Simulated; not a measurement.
**Worked example: C3H8AlCl + C2H7NSi → C3H10AlN + C2H5ClSi**

Species: C3H8AlCl `C[CH](C)[AlH][Cl]`, singlet; C2H7NSi `C=C[SiH2]N`, singlet; C3H10AlN `C[CH](C)[AlH][NH2]`, singlet; C2H5ClSi `C=C[SiH2]Cl`, singlet. The partners trade Cl for NH2: Al–Cl and Si–NH2 bonds give way to Al–NH2 and Si–Cl.

Shapes, held fixed at every level: PBE0-D4/def2-TZVP. Flexible molecules stand in one conformer, not always the lowest. Programs: an electronic-structure code. Electronic energies: no zero-point or thermal term.

At CCSD(T)/CBS estimate; 1 Eh = 2625.50 kJ/mol:

```
 species  energy (Eh)
C3H8AlCl  -820.836015
 C2H7NSi  -424.104787
C3H10AlN  -416.934495
C2H5ClSi  -827.997513
```

**Question.** Work out ΔE of the reaction at this level.

**Answer.** 
1. Products less reactants: (-416.934495) + (-827.997513) − [(-820.836015) + (-424.104787)] = 0.008794 Eh = +23.1 kJ/mol.

Other levels give +22.7 (B3LYP-D4/def2-TZVPP) to +26.7 kJ/mol (BHLYP-D4/def2-TZVPP). No measured value is set beside it here. The CBS estimate extrapolates MP2 from def2-TZVPP and def2-QZVPP and adds CCSD(T) − MP2 in the triple-zeta set, cores frozen.

Run times: 27 of the runs behind this (inputs of 9 to 15 atoms) took 3.4 s to 5.3 min of wall time each (median 11 s), on 2 to 4 threads of AMD EPYC 7R13 (where recorded), plus one NVIDIA H100 GPU for 7 of the runs. Some hosts and some GPUs were shared with other jobs. The program was a development build.
